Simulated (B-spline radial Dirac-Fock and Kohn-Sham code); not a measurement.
Photoelectron lines of Sg⁺ at 4170 eV

System: Sg⁺ in the configuration [Rn] 5f14 6d3 7s2 (predicted ground configuration).

The run's input, task.json:

```json
{"items": [{
  "Z": 106,
  "q": 1,
  "cfg": [[1, 0, 2], [2, 0, 2], [2, 1, 6], [3, 0, 2], [3, 1, 6], [3, 2, 10], [4, 0, 2], [4, 1, 6], [4, 2, 10], [4, 3, 14], [5, 0, 2], [5, 1, 6], [5, 2, 10], [5, 3, 14], [6, 0, 2], [6, 1, 6], [6, 2, 3], [7, 0, 2]],
  "A": 269,
  "rrms": 5.9666,
  "do": ["binding", "quiet", "photo"],
  "hv": [43.9, 178.0, 412.0, 463.0, 512.0, 560.0, 582.0, 972.0, 1690.0, 1740.0, 4170.0, 4330.0, 7850.0, 22900.0, 26500.0, 35500.0, 38700.0, 44300.0, 45800.0, 49500.0, 88600.0, 108000.0, 119000.0, 143000.0]
}]}
```

Run with: `python xray_run.py task.json out`

These are calculated numbers from a B-spline atomic structure program; the model is a relativistic central-field model (Hartree-Slater potential of the initial state, Latter tail, multipole expansion of the photon field, Dirac-Fock thresholds). The asymmetry parameter β is from the dipole term alone. Kinetic energies are from the vacuum level. Open shells are spread statistically over j, without multiplet splitting.

| subshell | electrons | binding (eV) | kinetic (eV) | σ (kb) | β |
| --- | --- | --- | --- | --- | --- |
| 4s | 2 | 2461.5 | 1708.5 | 7.45 | 1.22 |
| 4p1/2 | 2 | 2235.9 | 1934.1 | 7.86 | 1.31 |
| 4p3/2 | 4 | 1705.1 | 2464.9 | 30.8 | 1.29 |
| 4d3/2 | 4 | 1355.6 | 2814.4 | 39.2 | 1.14 |
| 4d5/2 | 6 | 1265.0 | 2905.0 | 54.3 | 1.34 |
| 4f5/2 | 6 | 804.0 | 3366.0 | 31.6 | 1.09 |
| 4f7/2 | 8 | 778.7 | 3391.3 | 38.7 | 1.07 |
| 5s | 2 | 618.3 | 3551.7 | 2.60 | 1.37 |
| 5p1/2 | 2 | 520.4 | 3649.6 | 2.76 | 1.59 |
| 5p3/2 | 4 | 378.3 | 3791.7 | 8.66 | 1.47 |
| 5d3/2 | 4 | 234.3 | 3935.7 | 8.87 | 1.31 |
| 5d5/2 | 6 | 213.3 | 3956.7 | 12.0 | 1.44 |
| 5f5/2 | 6 | 46.88 | 4123.1 | 4.59 | 1.13 |
| 5f7/2 | 8 | 43.27 | 4126.7 | 5.51 | 1.10 |
| 6s | 2 | 111.0 | 4059.0 | 0.607 | 1.41 |
| 6p1/2 | 2 | 76.81 | 4093.2 | 0.567 | 1.63 |
| 6p3/2 | 4 | 50.53 | 4119.5 | 1.47 | 1.50 |
| 6d3/2 | 1.2 | 16.09 | 4153.9 | 0.238 | 1.34 |
| 6d5/2 | 1.8 | 14.87 | 4155.1 | 0.295 | 1.45 |
| 7s | 2 | 15.84 | 4154.2 | 0.0770 | 1.41 |

Branching ratios of the spin-orbit partners (statistical value in brackets): 4p 3.91 (2.00), 4d 1.38 (1.50), 4f 1.23 (1.33), 5p 3.14 (2.00), 5d 1.35 (1.50), 5f 1.20 (1.33), 6p 2.59 (2.00), 6d 1.24 (1.50).

Run: 20 s of CPU time on 1 thread of Intel(R) Xeon(R) Platinum 8488C (shared host), peak memory 0.56 GiB.
